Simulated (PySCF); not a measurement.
Al(F)(NHMe)(OH) (CH5AlFNO), SMILES C[NH][Al]([OH])[F]. Heavy atoms are numbered as in [Al:1]([F:2])([NH:3][CH3:4])[OH:9]. Hydrogens are named by the atom that carries them.

Geometry: r2SCAN-D4/def2-SVP. The structure was generated by enumeration; whether it is a known compound was not checked. Other conformers were not sampled.

Computed with B3LYP/def2-TZVP (PySCF).

ESP charges are fitted to the potential on shells at 1.4 to 2.0 van der Waals radii. Atomic charges (e), one atom of each kind:

```tsv
atom	IAO	Löwdin	ESP fit	meta-Löwdin
Al1	1.39	-0.10	1.11	1.24
F2	-0.58	-0.03	-0.47	-0.55
N3 (NH)	-0.73	-0.10	-0.75	-0.60
C4 (CH3)	-0.27	-0.34	0.01	-0.20
H on N3	0.26	0.18	0.31	0.23
H on C4	0.12	0.10	0.04	0.10
O9 (OH)	-0.84	-0.12	-0.77	-0.79
H on O9	0.37	0.18	0.40	0.35
```
